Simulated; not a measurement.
Reactions of `N[SiH2][SiH](O)F`.

Isolated molecules relaxed with PBE0-D4/def2-TZVP; ΔE leaves out vibrations. CCSD(T)/CBS is the MP2 limit (def2-TZVPP, def2-QZVPP) plus CCSD(T) − MP2 in def2-TZVPP, frozen cores. This one scheme is used for every species. Double bonds are as drawn, so ΔE can hold a change between cis and trans. Functionals use def2-TZVPP. B3LYP here is the variant with VWN-RPA as its local correlation; programs differ in this. def2 core potentials past Kr. For Ge, I, Se outer-core shells are correlated without core-valence functions, which leaves a few kJ/mol of doubt a bond. Scalar relativity is left out up to krypton. Each species was taken in one conformer, which may not be the lowest.

```csv
reaction,ωB97M-V (kJ/mol),MP2/CBS(def2) (kJ/mol),PBE-D4 (kJ/mol),B3LYP-D4 (kJ/mol),CCSD(T)/CBS(def2) (kJ/mol)
`N[SiH2][SiH](O)F` + H₂S → `N[SiH2][SiH](F)S` + H₂O,37,28,23,36,33
`N[SiH2][SiH](O)F` + HCl → `O[SiH](F)[SiH2]Cl` + NH₃,-54,-58,-56,-54,-55
`N[SiH2][SiH](O)F` + `[Cl][Ge]([Cl])([Cl])[I]` → `O[SiH](F)[SiH2]I` + `[NH2][Ge]([Cl])([Cl])[Cl]`,3,1,5,9,-1
`N[SiH2][SiH](O)F` + `C=CCCl` → `C=C[SiH2]N` + `O[SiH](F)CCl`,-54,-55,-31,-44,-50
`N[SiH2][SiH](O)F` + `C/C=C/S` → `N[SiH2][SiH](O)S` + `C/C=C\F`,103,118,95,104,111
`N[SiH2][SiH](O)F` + BH₃ → `B[SiH](O)F` + `N[SiH3]`,11,12,17,14,10
`N[SiH2][SiH](O)F` + `BO[SiH2]F` → `O[SiH](F)[SiH2]F` + `BO[SiH2]N`,3,4,3,1,4
`N[SiH2][SiH](O)F` → `N[SiH2]F` + `O[SiH]`,155,173,175,161,164
`N[SiH2][SiH](O)F` + `N[SiH](F)S` → `N[SiH2]S[SiH](N)F` + `O[SiH2]F`,-96,-107,-80,-90,-95
`N[SiH2][SiH](O)F` + `F[SiH2][SeH]` → `N[SiH2][SiH2][SeH]` + `O[SiH](F)F`,-45,-51,-41,-45,-49
```

Largest T1 diagnostic: 0.016, for `O[SiH]`.

Wall-clock times of runs on species here (2 to 13 atoms): PBE-D4/def2-TZVPP single point (30 runs), 0.2 to 6 s each on 2 to 4 threads, plus one NVIDIA H100 GPU for one of the runs; PBE0-D4/def2-TZVP vibrational analysis (24 runs), 0.8 s to 6.1 min each on 2 to 4 threads. They ran on various AMD EPYC and Arm Neoverse processors (where recorded). Some hosts and some GPUs were shared with other jobs. The program was a development build.
